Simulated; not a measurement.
Consider the formal exchange of groups at a C–C bond: `CNC(C)=O` + `B1C=C1` → `CC1=CB1` + `CNC=O`.

Gas-phase electronic energies from the program, PBE0-D4/def2-TZVP geometries. CCSD(T)/CBS adds triple-zeta CCSD(T) − MP2 to the extrapolated MP2 energy (def2 sets, frozen cores). This one scheme is used for every species. Functionals use def2-TZVPP. B3LYP here is the variant with VWN-RPA as its local correlation; programs differ in this. Each species was taken in one conformer, which may not be the lowest.

`CNC(C)=O`:

Cartesian coordinates in Å:
```
C -1.245 0.504 -1.341
N -0.309 0.519 -0.248
C 0.292 -0.607 0.213
C 1.247 -0.404 1.363
O 0.085 -1.708 -0.258
H -1.350 -0.530 -1.665
H -0.886 1.104 -2.182
H -2.224 0.881 -1.031
H -0.085 1.393 0.192
H 2.230 -0.771 1.066
H 0.911 -1.014 2.203
H 1.334 0.634 1.688
```

`B1C=C1`:

```xyz
6

B     0.105   -0.756    0.493
C     0.455    0.133   -0.620
C    -0.546    0.524    0.191
H     0.241   -1.739    1.135
H     0.979    0.487   -1.497
H    -1.234    1.351    0.297
```

`CC1=CB1`:

Z-matrix (Å, degrees):
```
C
C 1 1.474
H 1 1.092 2 112.9
H 1 1.093 2 109.9 3 121.9
H 1 1.093 2 109.7 3 -121.6
C 2 1.349 1 141.0 3 1.5
B 2 1.472 1 156.7 3 -178.7
H 6 1.082 2 138.8 1 -0.1
H 7 1.183 2 153.0 1 0.2
```

`CNC=O`:

Cartesian coordinates in Å:
```
C -0.333 -0.236 1.039
N 0.196 0.511 -0.074
C 0.316 -0.006 -1.316
O 0.004 -1.128 -1.641
H 0.400 -0.319 1.845
H -1.241 0.227 1.433
H -0.575 -1.234 0.678
H 0.491 1.462 0.066
H 0.742 0.724 -2.029
```

| level | ΔE (kcal/mol) | difference from CCSD(T)/CBS |
| --- | --- | --- |
| B3LYP-D4 | -0.3 | -1.1 |
| ωB97X-V | 0.7 | -0.1 |
| ωB97M-V | 0.9 | 0.1 |
| r2SCAN | 0.0 | -0.8 |
| PBE0 | -0.4 | -1.2 |
| B3LYP | -0.6 | -1.4 |
| MP2/def2-TZVPP | 0.2 | -0.6 |
| HF/def2-QZVPP | 0.8 | 0.0 |
| MP2/def2-QZVPP | 0.2 | -0.6 |
| MP2/CBS(def2) | 0.3 | -0.5 |
| CCSD(T)/CBS | 0.8 | 0 |

Largest T1 diagnostic among the species: 0.015.

From PBE to PBE0 (25 % exact exchange), in def2-TZVPP and without D4, ΔE moves by +0.8 kcal/mol.

CCSD(T)/CBS has its own doubt, a few kJ/mol and more with outer-core shells, so smaller differences from it don't rank the levels.

Wall times of runs on species here (6 to 12 atoms): PBE0-D4/def2-TZVPP single point (4 runs), 0.85 to 2.6 s each on 2 to 4 threads; wB97X-V/def2-TZVPP single point (4 runs), 2.6 to 7.5 s each on 2 to 4 threads; wB97M-V/def2-TZVPP single point (4 runs), 3.2 to 9.5 s each on 2 to 4 threads; PBE0-D4/def2-TZVP relaxation (4 runs), 4.5 to 37 s each on 2 to 4 threads; CCSD(T)/def2-TZVPP single point (4 runs), 2.7 s to 2.5 min each on 2 to 4 threads; CCSD(T)/def2-QZVPP single point, 4.5 min on 2 threads. They ran on Arm Neoverse V1 or Arm Neoverse V2. The hosts were shared, and the program was a development build.
